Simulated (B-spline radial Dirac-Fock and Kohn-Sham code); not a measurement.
Neutral curium: differential elastic cross section for positrons at 1.22 keV

These are calculated numbers from an atomic code on a B-spline grid; the model is relativistic (Dirac) partial waves in the static field of the Dirac-Fock atom, without polarisation or absorption potentials.

```
θ (°)  dσ/dΩ (a₀²/sr)
    0             362
  0.5             356
    1             339
    2             280
    4             149
    8            35.9
   12            11.9
   16            5.12
   24            1.75
   32           0.824
   45           0.333
   60           0.157
   75          0.0889
   90          0.0573
  105          0.0406
  120          0.0311
  135          0.0255
  150          0.0222
  165          0.0205
  180          0.0200
```

The total elastic cross section is 11.8 a₀², the first transport cross section 0.890 a₀² and the second, weighted with (3/2) sin²θ, 1.67 a₀². The mean deflection is ⟨1 − cos θ⟩ = 0.0751, and 1.8 % of the collisions scatter beyond 90°.
